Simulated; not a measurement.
Reaction (redistribution): `[SiH3]C1([SiH3])[SiH2]S1` + `O[SiH3]` → `[SiH3][SiH3]` + `OC1([SiH3])[SiH2]S1`

Computed with an electronic-structure code on PBE0-D4/def2-TZVP structures; ΔE is electronic, products minus reactants. CCSD(T)/CBS adds triple-zeta CCSD(T) − MP2 to the extrapolated MP2 energy (def2 sets, frozen cores). Functionals use def2-TZVPP. B3LYP here is the variant with VWN-RPA as its local correlation; programs differ in this. Each species was taken in one conformer, which may not be the lowest.

`[SiH3]C1([SiH3])[SiH2]S1`:

```xyz
13

Si   -1.576   -0.022   -0.895
C     0.096    0.152   -0.089
Si    1.249   -1.312   -0.047
Si    0.285    1.428    1.225
S     0.994    1.704   -0.718
H    -2.346    1.236   -0.715
H    -1.419   -0.299   -2.347
H    -2.317   -1.152   -0.268
H     0.566   -2.468    0.596
H     2.467   -0.962    0.729
H     1.641   -1.695   -1.429
H     1.267    1.199    2.305
H    -0.906    2.191    1.653
```

`O[SiH3]`:

```xyz
6

O    -1.221    0.163   -0.355
Si    0.320   -0.213    0.092
H    -1.455    1.089   -0.416
H     1.319    0.335   -0.867
H     0.391   -1.692    0.102
H     0.646    0.318    1.444
```

`[SiH3][SiH3]`:

Z-matrix (Å, degrees):
```
Si
Si 1 2.338
H 1 1.488 2 110.3
H 1 1.488 2 110.3 3 120.0
H 1 1.488 2 110.3 3 -120.0
H 2 1.488 1 110.3 3 59.9
H 2 1.488 1 110.3 3 179.9
H 2 1.488 1 110.3 3 -60.1
```

`OC1([SiH3])[SiH2]S1`:

Cartesian coordinates in Å:
```
O -0.675 -1.603 0.553
C -0.279 -0.381 0.029
Si 1.489 -0.433 -0.602
Si -1.036 1.240 0.542
S -1.420 0.361 -1.312
H -1.576 -1.542 0.888
H 2.394 -0.909 0.478
H 1.861 0.952 -0.987
H 1.595 -1.337 -1.775
H -2.100 1.157 1.570
H -0.253 2.494 0.614
```

| level | ΔE (kcal/mol) | difference from CCSD(T)/CBS |
| --- | --- | --- |
| PBE-D4 | 38.7 | -10.2 |
| r2SCAN-D4 | 43.9 | -5.0 |
| PBE0-D4 | 42.7 | -6.2 |
| B3LYP-D4 | 45.1 | -3.8 |
| ωB97X-V | 45.5 | -3.4 |
| ωB97M-V | 47.9 | -1.0 |
| B2PLYP | 47.0 | -1.9 |
| PBE | 37.4 | -11.5 |
| r2SCAN | 43.5 | -5.4 |
| PBE0 | 41.5 | -7.4 |
| B3LYP | 43.2 | -5.7 |
| HF/def2-TZVPP | 51.2 | 2.3 |
| MP2/def2-TZVPP | 53.0 | 4.1 |
| SCS-MP2/def2-TZVPP | 52.0 | 3.1 |
| CCSD/def2-TZVPP | 48.8 | -0.1 |
| CCSD(T)/def2-TZVPP | 48.0 | -0.9 |
| HF/def2-QZVPP | 51.7 | 2.8 |
| MP2/def2-QZVPP | 53.7 | 4.8 |
| SCS-MP2/def2-QZVPP | 52.7 | 3.8 |
| HF/CBS(def2) | 51.8 | 2.9 |
| MP2/CBS(def2) | 53.9 | 5.0 |
| CCSD/CBS(def2) | 49.7 | 0.8 |
| CCSD(T)/CBS | 48.9 | 0 |

Largest T1 diagnostic among the species: 0.014.

From PBE to PBE0 (25 % exact exchange), in def2-TZVPP and without D4, ΔE moves by +4.1 kcal/mol. The D4 term adds +2.0 kcal/mol with B3LYP and +1.1 kcal/mol with PBE0; it sums over pairs of atoms, weighted by their polarisabilities, and B3LYP, whose exchange is more repulsive, gets the larger term.

CCSD(T)/CBS has its own doubt, a few kJ/mol and more with outer-core shells, so smaller differences from it don't rank the levels.

Wall-clock times of runs on species here (6 to 13 atoms): PBE-D4/def2-TZVPP single point (4 runs), 1.1 to 5.5 s each on 2 to 4 threads; B97M-V/def2-TZVPP single point (2 runs), 3.5 to 4.1 s each on 2 threads; B3LYP-D4/def2-TZVPP single point (4 runs), 1.2 to 11 s each on 2 to 4 threads; wB97M-V/def2-TZVPP single point (4 runs), 3.9 to 26 s each on 2 to 4 threads; PBE0-D4/def2-TZVP vibrational analysis (2 runs), 20 to 22 s each on 2 threads; CCSD(T)/def2-TZVPP single point (4 runs), 5.5 s to 11 min each on 2 to 4 threads. They ran on Arm Neoverse N1 or Arm Neoverse V2 (where recorded). Some hosts were shared with other jobs. The program was a development build.
